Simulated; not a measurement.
The numbers below are computed, except where a source is named.
Correlation energies from several functionals, in hartree. Species: Yb [Xe] 4f14 6s2; Sr+ [Kr] 5s1; Li+ [He]. Level of theory: non-relativistic Kohn-Sham, exchange-only B88, spin-polarised, spherical densities, point nucleus (a radial shooting solver on a logarithmic mesh with Libxc functionals). Every spin shell is full or empty, so the densities are truly spherical. Functionals are evaluated on that one density, not self-consistently.

PW92: Yb -7.1073; Sr+ -3.4016; Li+ -0.13414
PZ: Yb -7.1109; Sr+ -3.3996; Li+ -0.13352
Wigner: Yb -3.7641; Sr+ -1.9384; Li+ -0.10135
PBEsol: Yb -4.6328; Sr+ -2.0842; Li+ -0.055939
LYP: Yb -3.7345; Sr+ -1.8079; Li+ -0.047682
P86: Yb -4.6508; Sr+ -2.0788; Li+ -0.044631
PW91: Yb -4.4324; Sr+ -1.9802; Li+ -0.049944
OP (B88): Yb -3.6456; Sr+ -1.7450; Li+ -0.060440
B95: Yb -5.1130; Sr+ -2.2068; Li+ -0.049902
Tao-Mo: Yb -4.0257; Sr+ -1.7449; Li+ -0.030630

Timing: 3 timed runs behind this took 0.1 to 0.44 s of wall time each, on one thread (processor not recorded).
